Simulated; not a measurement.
Born–Oppenheimer molecular dynamics of ClF₂GeH₃ (7 atoms, charge 0, multiplicity 1). It starts at the highest image of a converged band. Of that band: Neighbouring images differ by up to 2.5 eV, so the band resolves the path poorly. A vibrational analysis at the climbing image gives one clearly imaginary mode, 1727i cm⁻¹: a first-order saddle point.

The calculation used RHF/def2-SVP.

```
ensemble                      : NVE (velocity Verlet)
time step                     : 0.5 fs
steps asked                   : 200
starting velocities drawn for : 300 K
seed                          : 2532
```

Frames 1 fs apart, positions in Å, forces in eV/Å.

Velocities at 5.0 fs (Å/ps):

```
Ge 1.37 -0.46 -1.69
H 1.48 6.49 -12.06
Cl 1.25 3.71 0.36
H 9.67 7.52 -4.79
F -5.76 -2.98 3.33
F -2.34 -2.31 3.25
H -1.05 -11.39 1.80
```

```xyz
7
Properties=species:S:1:pos:R:3:forces:R:3 time_fs=5.0 energy_less_start_eV=0.048 T=227
Ge 0.146 -0.271 -0.063 -0.29 0.27 -0.46
H 0.834 0.334 1.415 0.36 0.65 -0.29
Cl 1.869 0.420 -1.133 0.01 -0.12 -0.08
H -1.038 0.673 -0.061 0.00 -0.20 -0.04
F -0.299 -1.644 -1.001 0.16 0.26 0.14
F 0.059 -1.505 1.497 -0.19 -0.48 -0.08
H 0.566 -0.551 1.713 -0.04 -0.38 0.81
7
Properties=species:S:1:pos:R:3:forces:R:3 time_fs=6.0 energy_less_start_eV=0.030 T=255
Ge 0.148 -0.272 -0.064 -0.22 0.42 -0.48
H 0.837 0.344 1.401 0.28 0.42 -0.26
Cl 1.870 0.423 -1.133 0.03 -0.14 -0.14
H -1.028 0.680 -0.066 -0.08 -0.20 -0.06
F -0.305 -1.647 -0.997 0.19 0.28 0.17
F 0.056 -1.508 1.501 -0.06 -0.29 0.05
H 0.565 -0.565 1.719 -0.13 -0.50 0.73
7
Properties=species:S:1:pos:R:3:forces:R:3 time_fs=7.0 energy_less_start_eV=0.003 T=296
Ge 0.149 -0.272 -0.066 -0.11 0.62 -0.48
H 0.843 0.357 1.385 0.17 0.16 -0.24
Cl 1.871 0.427 -1.133 0.05 -0.16 -0.22
H -1.020 0.684 -0.071 -0.16 -0.19 -0.09
F -0.310 -1.650 -0.994 0.22 0.29 0.21
F 0.054 -1.510 1.504 0.10 -0.05 0.23
H 0.562 -0.583 1.731 -0.26 -0.67 0.59
7
Properties=species:S:1:pos:R:3:forces:R:3 time_fs=8.0 energy_less_start_eV=-0.031 T=349
Ge 0.150 -0.273 -0.068 0.03 0.90 -0.48
H 0.850 0.372 1.367 0.05 -0.09 -0.24
Cl 1.872 0.431 -1.132 0.08 -0.18 -0.33
H -1.012 0.687 -0.078 -0.25 -0.18 -0.12
F -0.316 -1.653 -0.990 0.25 0.29 0.25
F 0.051 -1.513 1.507 0.26 0.18 0.47
H 0.557 -0.608 1.749 -0.41 -0.91 0.45
7
Properties=species:S:1:pos:R:3:forces:R:3 time_fs=9.0 energy_less_start_eV=-0.081 T=426
Ge 0.152 -0.273 -0.070 0.18 1.25 -0.48
H 0.858 0.386 1.347 -0.07 -0.29 -0.29
Cl 1.874 0.434 -1.132 0.12 -0.20 -0.45
H -1.008 0.689 -0.086 -0.34 -0.18 -0.16
F -0.321 -1.655 -0.987 0.28 0.27 0.30
F 0.049 -1.515 1.511 0.37 0.28 0.72
H 0.548 -0.641 1.772 -0.54 -1.14 0.35
7
Properties=species:S:1:pos:R:3:forces:R:3 time_fs=10.0 energy_less_start_eV=-0.156 T=542
Ge 0.153 -0.273 -0.072 0.33 1.68 -0.50
H 0.865 0.397 1.323 -0.19 -0.42 -0.37
Cl 1.875 0.438 -1.132 0.17 -0.20 -0.60
H -1.006 0.688 -0.095 -0.41 -0.19 -0.20
F -0.326 -1.657 -0.983 0.31 0.24 0.36
F 0.047 -1.518 1.515 0.32 0.07 0.93
H 0.534 -0.685 1.798 -0.53 -1.18 0.38
7
Properties=species:S:1:pos:R:3:forces:R:3 time_fs=11.0 energy_less_start_eV=-0.248 T=683
Ge 0.154 -0.273 -0.074 0.44 2.12 -0.53
H 0.871 0.405 1.296 -0.29 -0.52 -0.43
Cl 1.876 0.441 -1.132 0.22 -0.20 -0.76
H -1.008 0.686 -0.106 -0.44 -0.21 -0.24
F -0.331 -1.660 -0.979 0.34 0.20 0.42
F 0.045 -1.520 1.519 -0.08 -0.69 0.91
H 0.515 -0.740 1.827 -0.19 -0.69 0.63
7
Properties=species:S:1:pos:R:3:forces:R:3 time_fs=12.0 energy_less_start_eV=-0.315 T=787
Ge 0.156 -0.272 -0.076 0.46 2.48 -0.57
H 0.873 0.407 1.265 -0.36 -0.59 -0.41
Cl 1.878 0.445 -1.133 0.28 -0.20 -0.92
H -1.015 0.681 -0.119 -0.43 -0.24 -0.27
F -0.336 -1.662 -0.974 0.38 0.15 0.47
F 0.043 -1.523 1.524 -0.91 -2.10 0.48
H 0.494 -0.802 1.863 0.57 0.50 1.22
7
Properties=species:S:1:pos:R:3:forces:R:3 time_fs=13.0 energy_less_start_eV=-0.357 T=854
Ge 0.157 -0.271 -0.078 0.37 2.67 -0.62
H 0.872 0.404 1.230 -0.37 -0.60 -0.25
Cl 1.879 0.448 -1.133 0.34 -0.19 -1.06
H -1.025 0.675 -0.135 -0.37 -0.29 -0.28
F -0.341 -1.664 -0.970 0.42 0.11 0.51
F 0.041 -1.527 1.529 -1.72 -3.34 -0.17
H 0.479 -0.858 1.911 1.33 1.63 1.86
7
Properties=species:S:1:pos:R:3:forces:R:3 time_fs=14.0 energy_less_start_eV=-0.457 T=1007
Ge 0.159 -0.270 -0.081 0.15 2.66 -0.70
H 0.868 0.395 1.193 -0.29 -0.53 0.05
Cl 1.881 0.451 -1.134 0.39 -0.17 -1.18
H -1.039 0.665 -0.153 -0.27 -0.32 -0.27
F -0.345 -1.666 -0.965 0.46 0.08 0.54
F 0.037 -1.532 1.534 -1.55 -3.02 -0.10
H 0.477 -0.900 1.976 1.11 1.31 1.65
7
Properties=species:S:1:pos:R:3:forces:R:3 time_fs=15.0 energy_less_start_eV=-0.568 T=1176
Ge 0.161 -0.269 -0.083 -0.17 2.51 -0.86
H 0.861 0.381 1.157 -0.15 -0.37 0.44
Cl 1.883 0.454 -1.135 0.44 -0.16 -1.27
H -1.056 0.653 -0.174 -0.15 -0.34 -0.24
F -0.350 -1.668 -0.960 0.51 0.06 0.54
F 0.034 -1.539 1.540 -0.48 -1.49 1.03
H 0.484 -0.930 2.056 0.00 -0.20 0.36
7
Properties=species:S:1:pos:R:3:forces:R:3 time_fs=16.0 energy_less_start_eV=-0.583 T=1200
Ge 0.162 -0.267 -0.085 -0.54 2.30 -1.11
H 0.853 0.364 1.125 0.03 -0.17 0.87
Cl 1.884 0.458 -1.137 0.49 -0.14 -1.35
H -1.074 0.637 -0.198 -0.02 -0.35 -0.21
F -0.354 -1.669 -0.955 0.56 0.03 0.54
F 0.029 -1.547 1.545 0.53 -0.23 2.37
H 0.491 -0.962 2.139 -1.05 -1.45 -1.11
```

Of the whole run (100 fs, mean temperature of the second half 3697 K): The conserved energy stayed within 0.37 meV per atom of its start (net change -0.07 meV per atom), so the integration is sound. The kinetic energy rose, since the run started high on the potential surface and went downhill. It ends in pieces (ClFGeH2 + FH), so much of that is their flight and rotation, not heat. A run of 0.1 ps of so small a system gives no equilibrium averages. The orbitals stay closed-shell, which can raise the energy where a bond breaks towards radicals; this wasn't checked here.

Run time: 6.5 min on 1 thread of Arm Neoverse V1, on a shared host, peak memory 0.19 GiB.
